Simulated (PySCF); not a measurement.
NMR data simulated for an unnamed compound:

1H NMR (500 MHz, computed): δ 7.78 (m, 1H), 7.28 (m, 1H), 5.71 (m, 2H), 5.09 (s, 3H).

13C{1H} NMR (computed): δ 147.7 (CH), 145.6 (CH), 120.9 (C), 101.7 (C), 87.9 (C), 74.3 (CH2).

[PySCF 2.14.0 with density-fitted response routines: shieldings: GIAO PBE0/pcSseg-1; geometry: GFN2-xTB; in vacuum; a single conformation; equivalent nuclei averaged; no relativistic terms]

Referencing at the same level of theory: TMS for 1H, 13C.

Problem. Which of these does the molecule contain: a C≡C triple bond, a Si–H bond, a ketone, a heteroaromatic ring, a benzene ring, an S-methyl group?

Solution. 
- A C≡C triple bond: yes (δC 101.7, 87.9).
- A Si–H bond: yes (δH 5.09 (s)).
- A ketone: no.
- A heteroaromatic ring: yes.
- A benzene ring: no.
- An S-methyl group: no.

The data belong to SMILES FCC#Cc1cncn1[SiH3], C₆H₇FN₂Si; they needn't prove each group on their own.

Carbon signals by region: 4 in the sp2 and nitrile region (100–160 ppm), 2 at 50–100 ppm.

Splittings by 19F in the carbon and heteronuclear signals aren't shown, as no couplings were computed. Shifts are as computed. Against solution values, carbons near 30 ppm lie about +3 ppm off and those near 130 ppm about +5 ppm. Of 1309 compounds with measured shifts, 239 miss one by over three times the rms of a fit or turn the order of signals round; such compounds aren't used in these exercises. No couplings were computed; multiplicities are counted from neighbouring protons, with m where these are inequivalent, close in shift, in a saturated or five-membered ring or joined by F or P, and br s for small geminal =CH2 splittings.

Cost: the PBE0/pcSseg-1 NMR shielding run behind this (17 atoms in its input) took 72 s of wall time on one thread of Arm Neoverse N1, with a peak memory of 0.94 GiB. The host was shared with other jobs, which can slow a run.
